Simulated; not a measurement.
The numbers below are computed, except where a source is named.
Species: Ir VIII. Configuration: [Kr] 4d10 4f14 5s2 5p(1/2: 1, 3/2: 4) 5d(3/2: 3, 5/2: 0) (not the ground configuration).

Level of theory: Dirac Kohn-Sham, PBE, spin-unpolarised, spherical densities, finite nucleus; Fermi nuclear charge, rms radius 5.4032 fm (a radial shooting solver on a logarithmic mesh with Libxc functionals).

Energy parts (eV):
| part | energy |
|---|---|
| total | -485465.40 |
| kinetic | 552929.33 |
| electron-nucleus | -1210859.99 |
| Hartree | 181860.30 |
| exchange-correlation | -9395.04 |

Orbitals (lengths in bohr, moments of r in powers of bohr; r(max) is where P^2 peaks; r(90%) holds 90 % of the orbital's charge):
| orbital | occ. | eigenvalue (eV) | r(90%) | <r^4> | r(max) | small-component weight |
|---|---|---|---|---|---|---|
| 1s1/2 | 2 | -76089.68 | 0.0318 | 4.815e-07 | 0.01082 | 8.50e-02 |
| 2s1/2 | 2 | -13388.70 | 0.114 | 0.00007086 | 0.06251 | 1.94e-02 |
| 2p1/2 | 2 | -12833.41 | 0.100 | 0.00004232 | 0.04620 | 1.95e-02 |
| 2p3/2 | 4 | -11205.83 | 0.111 | 0.00006392 | 0.05336 | 1.74e-02 |
| 3s1/2 | 2 | -3211.325 | 0.279 | 0.002592 | 0.1759 | 6.44e-03 |
| 3p1/2 | 2 | -2961.737 | 0.271 | 0.002270 | 0.1644 | 6.39e-03 |
| 3p3/2 | 4 | -2605.306 | 0.292 | 0.003078 | 0.1790 | 5.79e-03 |
| 3d3/2 | 4 | -2187.335 | 0.265 | 0.002060 | 0.1397 | 5.68e-03 |
| 3d5/2 | 6 | -2110.290 | 0.271 | 0.002258 | 0.1437 | 5.52e-03 |
| 4s1/2 | 2 | -766.9272 | 0.608 | 0.05928 | 0.3977 | 2.16e-03 |
| 4p1/2 | 2 | -661.4307 | 0.620 | 0.06383 | 0.3965 | 2.07e-03 |
| 4p3/2 | 4 | -577.0985 | 0.668 | 0.08605 | 0.4267 | 1.84e-03 |
| 4d3/2 | 4 | -403.8315 | 0.705 | 0.1054 | 0.4210 | 1.64e-03 |
| 4d5/2 | 6 | -388.1574 | 0.721 | 0.1155 | 0.4304 | 1.58e-03 |
| 5s1/2 | 2 | -197.8638 | 1.36 | 1.479 | 0.8839 | 5.50e-04 |
| 4f5/2 | 6 | -167.4930 | 0.849 | 0.2313 | 0.3922 | 1.21e-03 |
| 4f7/2 | 8 | -164.3351 | 0.861 | 0.2441 | 0.3969 | 1.18e-03 |
| 5p1/2 | 1 | -163.4377 | 1.46 | 1.991 | 0.9331 | 4.80e-04 |
| 5p3/2 | 4 | -148.2789 | 1.57 | 2.657 | 1.006 | 4.22e-04 |
| 5d3/2 | 3 | -98.7900 | 1.92 | 5.763 | 1.167 | 2.96e-04 |
| 5d5/2 | 0 | -96.7186 | 1.96 | 6.227 | 1.193 | 2.86e-04 |

The highest occupied level is 5d3/2 at -98.790 eV. The density falls to 0.001 e/bohr^3 at r = 2.71 bohr. The electron density at the nucleus is 1.821e+06 e/bohr^3. Summed over all electrons, <r^2> = 24.44 bohr^2, which gives a Langevin (diamagnetic) susceptibility term of -19.4 x 10^-6 cm^3/mol.

The run behind this needed 0.21 s of wall time on one thread (processor not recorded).
